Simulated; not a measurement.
Rf II, configuration [Ne] 3s2 3p5 3d10 4s2 4p6 4d10 4f14 5s2 5p6 5d10 5f14 6s2 6p6 6d2 7s2 (not the ground configuration).

All-electron calculation, scalar-relativistic Kohn-Sham, r2SCAN, spin-unpolarised, spherical densities, finite nucleus; meta-GGA in the generalised Kohn-Sham scheme; Fermi nuclear charge, rms radius 5.95 fm (estimated from 0.836 A^(1/3) + 0.57 fm). Program: a radial shooting solver on a logarithmic mesh with Libxc functionals.

Energy parts (hartree):
part                       energy
total                 -38230.3541
kinetic                47849.1748
electron-nucleus      -99320.0213
Hartree                13825.9473
exchange-correlation    -585.4548

Orbitals (lengths in bohr, moments of r in powers of bohr; <r^-3> diverges for s and p1/2; r(90%) holds 90 % of the orbital's charge):
| orbital | occ. | eigenvalue (hartree) | <1/r> | <r^-3> | r(90%) |
|---|---|---|---|---|---|
| 1s | 2 | -5805.878 | 156.3 | - | 0.0211 |
| 2s | 2 | -1146.476 | 36.97 | - | 0.0741 |
| 2p | 6 | -904.3824 | 28.37 | 81830 | 0.0751 |
| 3s | 2 | -303.4287 | 13.45 | - | 0.179 |
| 3p | 5 | -237.7132 | 11.09 | 21020 | 0.193 |
| 3d | 10 | -191.4753 | 10.10 | 2045 | 0.183 |
| 4s | 2 | -83.99969 | 5.915 | - | 0.371 |
| 4p | 6 | -62.46916 | 5.012 | 5957 | 0.411 |
| 4d | 10 | -44.63987 | 4.515 | 543.2 | 0.432 |
| 4f | 14 | -27.20731 | 4.183 | 128.1 | 0.428 |
| 5s | 2 | -20.38458 | 2.755 | - | 0.735 |
| 5p | 6 | -13.39602 | 2.322 | 1582 | 0.842 |
| 5d | 10 | -7.08588 | 1.972 | 124.2 | 0.980 |
| 6s | 2 | -3.39064 | 1.191 | - | 1.60 |
| 6p | 6 | -1.69937 | 0.9158 | 257.1 | 2.04 |
| 5f | 14 | -1.25170 | 1.475 | 18.15 | 1.39 |
| 7s | 2 | -0.49070 | 0.4266 | - | 4.24 |
| 6d | 2 | -0.39351 | 0.5635 | 8.868 | 3.52 |

The highest occupied level is 6d at -10.708 eV. The electron density at the nucleus is 1.951e+07 e/bohr^3 (large components only). Summed over all electrons, <r^2> = 72.64 bohr^2, which gives a Langevin (diamagnetic) susceptibility term of -57.5 x 10^-6 cm^3/mol.

The run behind this needed 0.17 s of wall time on one thread (processor not recorded).
